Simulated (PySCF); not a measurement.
C2H3F3, charge +1, doublet, at the geometry optimised at the base level (a state made from the parent by changing its charge; the spin is typed, not shown lowest). Base run: HF/STO-3G, frequencies (PySCF).

Here is a job for PySCF.
```python
from pyscf import gto, scf
from pyscf.hessian import thermo

mol = gto.Mole()
mol.atom = '''
    C     1.619760   -0.330088    0.066176
    C    -0.228770    0.046621   -0.009347
    F    -0.656424   -0.792632   -0.948212
    F    -0.247791    1.333938   -0.342745
    F    -0.630396   -0.228570    1.228260
    H     1.603089   -1.391252    0.341391
    H     1.942033    0.372650    0.843601
    H     1.920444   -0.095216   -0.961692
'''
mol.basis = 'sto-3g'
mol.charge = 1
mol.spin = 1
mol.verbose = 3
mol.build()

mf = scf.UHF(mol)
mf.kernel()
hess = mf.Hessian().kernel()
freq = thermo.harmonic_analysis(mf.mol, hess)
print('frequencies / cm-1', freq['freq_wavenumber'].round(1))
th = thermo.thermo(mf, freq['freq_au'], 298.15, 101325)
thermo.dump_thermo(mf.mol, th)
```

The base run was repeated with changes; each row names its change, and settings that it needs were set with it.

```json
[
 {"change": "base", "lowest frequency (cm⁻¹, imaginary negative)": "136", "highest frequency (cm⁻¹)": "3738", "ZPE (kcal/mol)": "34.70", "G - E (kcal/mol)": "16.96", "S (cal/mol/K)": "73.0", "symmetry number": "3"},
 {"change": "temperature (K) = 100", "lowest frequency (cm⁻¹, imaginary negative)": "136", "highest frequency (cm⁻¹)": "3738", "ZPE (kcal/mol)": "34.70", "G - E (kcal/mol)": "29.94", "S (cal/mol/K)": "56.7", "symmetry number": "3"},
 {"change": "rotations projected out = off", "lowest frequency (cm⁻¹, imaginary negative)": "1", "highest frequency (cm⁻¹)": "3738", "ZPE (kcal/mol)": "34.71", "G - E (kcal/mol)": "6.15", "S (cal/mol/K)": "115.2", "symmetry number": "3"},
 {"change": "temperature (K) = 1000", "lowest frequency (cm⁻¹, imaginary negative)": "136", "highest frequency (cm⁻¹)": "3738", "ZPE (kcal/mol)": "34.70", "G - E (kcal/mol)": "-47.02", "S (cal/mol/K)": "105.7", "symmetry number": "3"},
 {"change": "pressure (Pa) = 100", "lowest frequency (cm⁻¹, imaginary negative)": "136", "highest frequency (cm⁻¹)": "3738", "ZPE (kcal/mol)": "34.70", "G - E (kcal/mol)": "12.86", "S (cal/mol/K)": "86.7", "symmetry number": "3"},
 {"change": "isotope = D at atom 6", "lowest frequency (cm⁻¹, imaginary negative)": "119", "highest frequency (cm⁻¹)": "3738", "ZPE (kcal/mol)": "32.51", "G - E (kcal/mol)": "-", "S (cal/mol/K)": "-", "symmetry number": "-"},
 {"change": "geometry = the start, not optimised at this level", "lowest frequency (cm⁻¹, imaginary negative)": "-634", "highest frequency (cm⁻¹)": "3708", "ZPE (kcal/mol)": "34.79", "G - E (kcal/mol)": "16.69", "S (cal/mol/K)": "73.0", "symmetry number": "1"},
 {"change": "basis, same geometry = cc-pVDZ", "lowest frequency (cm⁻¹, imaginary negative)": "304", "highest frequency (cm⁻¹)": "3310", "ZPE (kcal/mol)": "31.96", "G - E (kcal/mol)": "14.59", "S (cal/mol/K)": "71.1", "symmetry number": "3"},
 {"change": "geometry = optimised, then displaced by 0.05 Å", "lowest frequency (cm⁻¹, imaginary negative)": "-198", "highest frequency (cm⁻¹)": "3991", "ZPE (kcal/mol)": "33.25", "G - E (kcal/mol)": "15.32", "S (cal/mol/K)": "72.1", "symmetry number": "1"}
]
```

Harmonic values, unscaled, for an ideal gas; the base geometry was optimised at the base level, and rows that don't name a geometry use it.

Open shells are given as the SCF converged; they aren't shown to be the lowest states, and a large step between rows can be another state.
